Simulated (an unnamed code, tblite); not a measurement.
Removing and adding an electron: Me2Al(BH4) (C2H10AlB). Charge 0, multiplicity 1. Geometry: r2SCAN-D4/def2-SVP. The unnamed code, gas phase; energy differences of separate SCF runs; the oxidised species was run as a doublet alone; the reduced species was run as a doublet alone.

```csv
atom,x (Å),y (Å),z (Å)
Al1,0.117,0.094,-0.100
C2,1.513,-0.927,-0.994
C3,-0.151,2.022,-0.173
H4,-1.432,-0.768,-0.130
B5,-1.303,-1.047,1.116
H6,-0.199,-0.538,1.526
H7,1.430,-2.010,-0.808
H8,1.490,-0.775,-2.087
H9,2.518,-0.611,-0.661
H10,-0.336,2.364,-1.206
H11,-1.004,2.354,0.441
H12,0.742,2.568,0.177
H13,-2.194,-0.478,1.701
H14,-1.192,-2.248,1.200
```

The xTB rows come from tblite.

```tsv
level	−HOMO (eV)	vertical IE (eV)	−LUMO (eV)	vertical EA (eV)	HOMO–LUMO gap (eV)	IE − EA (eV)	remarks
GFN1-xTB	11.21	14.07	5.55	2.84	5.67	11.22	–
GFN2-xTB	10.07	12.92	5.05	2.58	5.02	10.34	–
PBE-D4/def2-TZVP	6.80	9.67	1.22	–	5.59	–	–
PBE-D4/def2-TZVPD	6.81	–	1.23	-0.30	5.59	–	HOMO above zero (-1 doublet)
r2SCAN-D4/def2-TZVP	7.07	9.81	0.85	–	6.21	–	–
r2SCAN-D4/def2-TZVPD	7.07	–	0.86	-0.48	6.21	–	HOMO above zero (-1 doublet)
PBE0-D4/def2-TZVP	8.08	10.05	0.38	–	7.70	–	–
PBE0-D4/def2-TZVPD	8.09	–	0.42	-0.43	7.67	–	HOMO above zero (-1 doublet)
```

   A HOMO above zero means that the electron is unbound at that level or that self-interaction error raises the level; the energy of removing that electron tells which. Raw xTB energy differences between charge states are shifted by several eV; the methods need an empirical correction for them. A negative affinity means that the extra electron isn't bound; its size then hangs on the basis.

Cost (inputs of 14 atoms), on Arm Neoverse V2: r2SCAN-D4/def2-TZVPD single point in the unnamed code (2 runs), 3.8 to 21 s each on 4 threads. The hosts were shared, and the unnamed code was a development build.
